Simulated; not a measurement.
**Nudged elastic band run: ClF$_{4}$H$_{3}$NTa**

input.yaml

```yaml
crystal:
  periodic: [false, false, false]
  atoms:
    - { symbol: Ta, position_ang: [0.029576, 0.001854, 0.146449] }
    - { symbol: Cl, position_ang: [2.330471, 0.569753, 0.4063] }
    - { symbol: "N", position_ang: [-0.110538, 0.13802, 2.118229] }
    - { symbol: H, position_ang: [-0.801653, -0.378025, 2.659489] }
    - { symbol: H, position_ang: [0.567998, 0.566282, 2.742875] }
    - { symbol: F, position_ang: [0.433271, -0.719095, -1.567837] }
    - { symbol: F, position_ang: [-0.677796, 1.623895, -0.404582] }
    - { symbol: F, position_ang: [-1.448816, -1.130757, 0.282561] }
    - { symbol: F, position_ang: [1.144232, -2.0469, 0.593458] }
    - { symbol: H, position_ang: [2.028855, -1.728427, 0.585658] }
basis:
  gaussian: { orbitals: def2-SVP }
hamiltonian:
  xc: pbe0
  dispersion: d4
neb:
  order_check: false
  images: 5
  f_tol: 0.05
  max_iterations: 60
  final_atoms:
    - { symbol: Ta, position_ang: [-0.50452086, -0.25558619, -0.04768038] }
    - { symbol: Cl, position_ang: [3.01351792, -1.35139067, 2.25864811] }
    - { symbol: "N", position_ang: [0.23658728, 0.50121112, 1.57316292] }
    - { symbol: H, position_ang: [1.08382053, 0.1481991, 2.02608743] }
    - { symbol: H, position_ang: [-0.16958083, 1.2918572, 2.06742321] }
    - { symbol: F, position_ang: [0.12491857, 0.42426172, -1.67544052] }
    - { symbol: F, position_ang: [-1.86954092, 1.03187196, 0.02979028] }
    - { symbol: F, position_ang: [-1.7331302, -1.65528551, 0.14780714] }
    - { symbol: F, position_ang: [0.93823073, -1.51047096, -0.01095462] }
    - { symbol: H, position_ang: [2.37529777, -1.72806777, 1.19375644] }
  initial_path:
    images:
      - { positions_ang: [[0.029576, 0.001854, 0.146449], [2.330471, 0.569753, 0.4063], [-0.110538, 0.13802, 2.118229], [-0.801653, -0.378025, 2.659489], [0.567998, 0.566282, 2.742875], [0.433271, -0.719095, -1.567837], [-0.677796, 1.623895, -0.404582], [-1.448816, -1.130757, 0.282561], [1.144232, -2.0469, 0.593458], [2.028855, -1.728427, 0.585658]] }
      - { positions_ang: [[0.03739723, -0.00489861, 0.0878285], [2.50902909, 0.32826496, 0.30850518], [-0.09076288, 0.11883102, 2.12075405], [-0.65660006, -0.50733576, 2.66651044], [0.44963467, 0.70264685, 2.70481919], [0.33757769, -0.51497477, -1.69693749], [-0.72690751, 1.64790775, -0.31989659], [-1.29723453, -1.30032219, 0.18647129], [0.9660216, -1.96061378, 0.79836591], [1.9674447, -1.61290546, 0.70617952]] }
      - { positions_ang: [[0.04521846, -0.01165122, 0.029208], [2.68758718, 0.08677692, 0.21071036], [-0.07098777, 0.09964205, 2.12327909], [-0.51154713, -0.63664653, 2.67353188], [0.33127135, 0.8390117, 2.66676338], [0.24188439, -0.31085454, -1.82603798], [-0.77601902, 1.6719205, -0.23521118], [-1.14565306, -1.46988739, 0.09038159], [0.78781119, -1.87432756, 1.00327382], [1.9060344, -1.49738392, 0.82670105]] }
      - { positions_ang: [[0.05303969, -0.01840383, -0.0294125], [2.86614528, -0.15471112, 0.11291553], [-0.05121265, 0.08045307, 2.12580414], [-0.36649419, -0.76595729, 2.68055333], [0.21290802, 0.97537655, 2.62870757], [0.14619108, -0.10673431, -1.95513848], [-0.82513053, 1.69593324, -0.15052578], [-0.99407158, -1.63945258, -0.00570812], [0.60960079, -1.78804135, 1.20818173], [1.84462409, -1.38186238, 0.94722257]] }
      - { positions_ang: [[-0.13281383, -0.09746462, -0.03550179], [2.91526949, -0.55360431, 0.82815973], [0.04472066, 0.22070576, 1.9415904], [0.11694405, -0.46123849, 2.46239803], [0.08541174, 1.0808701, 2.44161278], [0.13910024, 0.07026437, -1.86190582], [-1.17326732, 1.47457948, -0.09042043], [-1.24042445, -1.64473022, 0.04546363], [0.7191441, -1.69551789, 0.80180295], [2.02151532, -1.49726418, 1.02940053]] }
      - { positions_ang: [[-0.31866735, -0.1765254, -0.04159109], [2.9643937, -0.95249749, 1.54340392], [0.14065397, 0.36095844, 1.75737666], [0.60038229, -0.15651969, 2.24424273], [-0.04208455, 1.18636365, 2.254518], [0.13200941, 0.24726304, -1.76867317], [-1.52140412, 1.25322572, -0.03031507], [-1.48677733, -1.65000787, 0.09663538], [0.82868742, -1.60299442, 0.39542416], [2.19840655, -1.61266597, 1.11157848]] }
      - { positions_ang: [[-0.50452086, -0.25558619, -0.04768038], [3.01351792, -1.35139067, 2.25864811], [0.23658728, 0.50121112, 1.57316292], [1.08382053, 0.1481991, 2.02608743], [-0.16958083, 1.2918572, 2.06742321], [0.12491857, 0.42426172, -1.67544052], [-1.86954092, 1.03187196, 0.02979028], [-1.7331302, -1.65528551, 0.14780714], [0.93823073, -1.51047096, -0.01095462], [2.37529777, -1.72806777, 1.19375644]] }
```

Command:

```bash
$ dft run input.yaml --threads 4 --pin off --max-ram 5120MiB --backend cpu --events-out ev --progress --plain --runs-dir out
```

Output, in part (warnings, iteration lines, the closing report on the highest movable image, with atoms numbered from 0):

```
NEB end point (image 0): max|allowed force component| = 1.320e-2 eV/Å (the criterion of neb.relax_end_points is 1.000e-2)
NEB end point (image 6): max|allowed force component| = 2.043e-2 eV/Å (the criterion of neb.relax_end_points is 1.000e-2)
NEB iter   1: max|band force component| = 9.975e0 eV/Å  barrier→ = 4.0369 eV  barrier← = 4.3522 eV  Δτ_max = 0.2000 Å  (223 SCF iters)
NEB iter   2: max|band force component| = 3.248e0 eV/Å  barrier→ = 1.5573 eV  barrier← = 1.8726 eV  Δτ_max = 0.2000 Å  (187 SCF iters)
NEB iter   3: max|band force component| = 1.660e0 eV/Å  barrier→ = 1.0361 eV  barrier← = 1.3515 eV  Δτ_max = 0.2000 Å  (180 SCF iters)
NEB iter   4: max|band force component| = 1.061e0 eV/Å  barrier→ = 0.8128 eV  barrier← = 1.1282 eV  Δτ_max = 0.1953 Å  (177 SCF iters)
NEB iter   5: max|band force component| = 1.539e0 eV/Å  barrier→ = 0.7162 eV  barrier← = 1.0316 eV  Δτ_max = 0.1006 Å  (179 SCF iters)
NEB iter   6: max|band force component| = 1.123e0 eV/Å  barrier→ = 0.5207 eV  barrier← = 0.8361 eV  Δτ_max = 0.1010 Å  (164 SCF iters)
NEB iter   7: max|band force component| = 1.020e0 eV/Å  barrier→ = 0.3245 eV  barrier← = 0.6398 eV  Δτ_max = 0.0944 Å  (163 SCF iters)
NEB iter   8: max|band force component| = 5.760e-1 eV/Å  barrier→ = 0.2920 eV  barrier← = 0.6074 eV  Δτ_max = 0.1992 Å  (165 SCF iters)
NEB iter   9: max|band force component| = 4.916e-1 eV/Å  barrier→ = 0.2818 eV  barrier← = 0.5972 eV  CI = image 2  Δτ_max = 0.1008 Å  (170 SCF iters)
NEB iter  10: max|band force component| = 4.972e-1 eV/Å  barrier→ = 0.3509 eV  barrier← = 0.6662 eV  CI = image 2  Δτ_max = 0.2000 Å  (168 SCF iters)
NEB iter  11: max|band force component| = 8.508e-1 eV/Å  barrier→ = 0.4240 eV  barrier← = 0.7394 eV  CI = image 1  Δτ_max = 0.0993 Å  (166 SCF iters)
NEB iter  12: max|band force component| = 6.478e-1 eV/Å  barrier→ = 0.3561 eV  barrier← = 0.6715 eV  CI = image 1  Δτ_max = 0.1977 Å  (169 SCF iters)
NEB iter  13: max|band force component| = 2.214e0 eV/Å  barrier→ = 0.3798 eV  barrier← = 0.6952 eV  CI = image 2  Δτ_max = 0.1001 Å  (171 SCF iters)
NEB iter  14: max|band force component| = 6.425e-1 eV/Å  barrier→ = 0.2964 eV  barrier← = 0.6118 eV  CI = image 2  Δτ_max = 0.2000 Å  (157 SCF iters)
NEB iter  15: max|band force component| = 1.281e0 eV/Å  barrier→ = 0.3839 eV  barrier← = 0.6993 eV  CI = image 1  Δτ_max = 0.0982 Å  (173 SCF iters)
NEB iter  16: max|band force component| = 8.564e-1 eV/Å  barrier→ = 0.2815 eV  barrier← = 0.5969 eV  CI = image 2  Δτ_max = 0.1952 Å  (157 SCF iters)
NEB iter  17: max|band force component| = 2.612e-1 eV/Å  barrier→ = 0.3237 eV  barrier← = 0.6391 eV  CI = image 2  Δτ_max = 0.1122 Å  (168 SCF iters)
NEB iter  18: max|band force component| = 4.227e-1 eV/Å  barrier→ = 0.3869 eV  barrier← = 0.7023 eV  CI = image 2  Δτ_max = 0.0568 Å  (162 SCF iters)
NEB iter  19: max|band force component| = 3.476e-1 eV/Å  barrier→ = 0.3987 eV  barrier← = 0.7141 eV  CI = image 2  Δτ_max = 0.1153 Å  (162 SCF iters)
NEB iter  20: max|band force component| = 5.587e-1 eV/Å  barrier→ = 0.4498 eV  barrier← = 0.7651 eV  CI = image 2  Δτ_max = 0.0566 Å  (164 SCF iters)
NEB iter  21: max|band force component| = 2.319e-1 eV/Å  barrier→ = 0.4468 eV  barrier← = 0.7621 eV  CI = image 2  Δτ_max = 0.1126 Å  (164 SCF iters)
NEB iter  22: max|band force component| = 1.526e-1 eV/Å  barrier→ = 0.4699 eV  barrier← = 0.7853 eV  CI = image 2  Δτ_max = 0.0666 Å  (162 SCF iters)
NEB iter  23: max|band force component| = 8.545e-2 eV/Å  barrier→ = 0.4778 eV  barrier← = 0.7931 eV  CI = image 2  Δτ_max = 0.0238 Å  (166 SCF iters)
NEB iter  24: max|band force component| = 7.624e-2 eV/Å  barrier→ = 0.4791 eV  barrier← = 0.7945 eV  CI = image 2  Δτ_max = 0.0119 Å  (162 SCF iters)
NEB iter  25: max|band force component| = 7.371e-2 eV/Å  barrier→ = 0.4777 eV  barrier← = 0.7931 eV  CI = image 2  Δτ_max = 0.0119 Å  (150 SCF iters)
NEB iter  26: max|band force component| = 9.109e-2 eV/Å  barrier→ = 0.4762 eV  barrier← = 0.7916 eV  CI = image 2  Δτ_max = 0.0237 Å  (153 SCF iters)
NEB iter  27: max|band force component| = 1.053e-1 eV/Å  barrier→ = 0.4733 eV  barrier← = 0.7887 eV  CI = image 2  Δτ_max = 0.0472 Å  (150 SCF iters)
NEB iter  28: max|band force component| = 1.290e-1 eV/Å  barrier→ = 0.4672 eV  barrier← = 0.7826 eV  CI = image 2  Δτ_max = 0.0938 Å  (156 SCF iters)
NEB iter  29: max|band force component| = 1.625e-1 eV/Å  barrier→ = 0.4546 eV  barrier← = 0.7700 eV  CI = image 2  Δτ_max = 0.1318 Å  (157 SCF iters)
NEB iter  30: max|band force component| = 1.998e-1 eV/Å  barrier→ = 0.4370 eV  barrier← = 0.7523 eV  CI = image 2  Δτ_max = 0.1625 Å  (163 SCF iters)
NEB iter  31: max|band force component| = 1.704e-1 eV/Å  barrier→ = 0.4224 eV  barrier← = 0.7378 eV  CI = image 2  Δτ_max = 0.0839 Å  (170 SCF iters)
NEB iter  32: max|band force component| = 1.683e-1 eV/Å  barrier→ = 0.4095 eV  barrier← = 0.7249 eV  CI = image 2  Δτ_max = 0.0826 Å  (164 SCF iters)
NEB iter  33: max|band force component| = 1.725e-1 eV/Å  barrier→ = 0.3963 eV  barrier← = 0.7117 eV  CI = image 2  Δτ_max = 0.1174 Å  (163 SCF iters)
NEB iter  34: max|band force component| = 1.859e-1 eV/Å  barrier→ = 0.3783 eV  barrier← = 0.6937 eV  CI = image 2  Δτ_max = 0.1340 Å  (161 SCF iters)
NEB iter  35: max|band force component| = 1.713e-1 eV/Å  barrier→ = 0.3620 eV  barrier← = 0.6773 eV  CI = image 2  Δτ_max = 0.1447 Å  (163 SCF iters)
NEB iter  36: max|band force component| = 1.418e-1 eV/Å  barrier→ = 0.3549 eV  barrier← = 0.6703 eV  CI = image 2  Δτ_max = 0.0590 Å  (161 SCF iters)
NEB iter  37: max|band force component| = 9.020e-2 eV/Å  barrier→ = 0.3531 eV  barrier← = 0.6684 eV  CI = image 2  Δτ_max = 0.1049 Å  (165 SCF iters)
NEB iter  38: max|band force component| = 1.132e-1 eV/Å  barrier→ = 0.3516 eV  barrier← = 0.6670 eV  CI = image 2  Δτ_max = 0.0533 Å  (164 SCF iters)
NEB iter  39: max|band force component| = 3.222e-2 eV/Å  barrier→ = 0.3496 eV  barrier← = 0.6650 eV  CI = image 2  Δτ_max = 0.0000 Å  (322 SCF iters)
Total energy: -26458.96697675 eV, -972.3491018637 hartree
Atom 0 at    -0.063251    -0.213940     0.165849 Å, force     0.007639    -0.012116    -0.010383 eV/Å
Atom 1 at     2.533271     0.140369     0.331411 Å, force     0.001474    -0.018840     0.003705 eV/Å
Atom 2 at    -0.148856     0.067443     2.120874 Å, force     0.031256    -0.025471     0.008329 eV/Å
Atom 3 at    -0.014638    -0.637748     2.843668 Å, force     0.007261     0.002264    -0.010737 eV/Å
Atom 4 at    -0.152588     0.988681     2.557620 Å, force    -0.017376     0.004781    -0.007990 eV/Å
Atom 5 at     0.431911    -0.666794    -1.610896 Å, force     0.002310    -0.010426     0.013156 eV/Å
Atom 6 at    -0.412832     1.575435    -0.150270 Å, force    -0.015451     0.000511     0.006283 eV/Å
Atom 7 at    -1.656154    -1.158567    -0.000354 Å, force    -0.016412     0.022823    -0.012754 eV/Å
Atom 8 at     1.003078    -1.932198     0.696133 Å, force    -0.015125     0.002726     0.014201 eV/Å
Atom 9 at     1.975661    -1.266082     0.608566 Å, force     0.014424     0.033747    -0.003810 eV/Å
Dipole moment:    -0.014408     0.111031     0.740167 e Å
```

The run converged. A vibrational analysis at the climbing image gives 2 clearly imaginary modes (488i, 48i cm⁻¹): a point of higher order. A lower path may pass nearby, or the ends, which weren't checked, may share the extra mode. The orbitals stay closed-shell, which can raise the energy where a bond breaks towards radicals; this wasn't checked here.

Final band (atoms are numbered from 1 in the order of the input):

| image | path coordinate (Å) | energy (eV) | Ta1–Cl2 (Å) | F9–H10 (Å) | Cl2–H10 (Å) |
| --- | --- | --- | --- | --- | --- |
| 0 | 0.00 | 0.00 | 2.38 | 0.94 | 2.32 |
| 1 | 0.81 | 0.09 | 2.42 | 0.95 | 2.10 |
| 2 | 1.63 | 0.35 | 2.63 | 1.18 | 1.54 |
| 3 | 2.88 | -0.13 | 3.35 | 2.30 | 1.29 |
| 4 | 4.14 | -0.21 | 3.90 | 2.08 | 1.29 |
| 5 | 5.40 | -0.28 | 4.20 | 1.92 | 1.30 |
| 6 | 6.66 | -0.32 | 4.35 | 1.89 | 1.30 |

Run time: 11 min on 4 threads of Arm Neoverse V1, with other jobs on the host, peak memory 0.43 GiB.
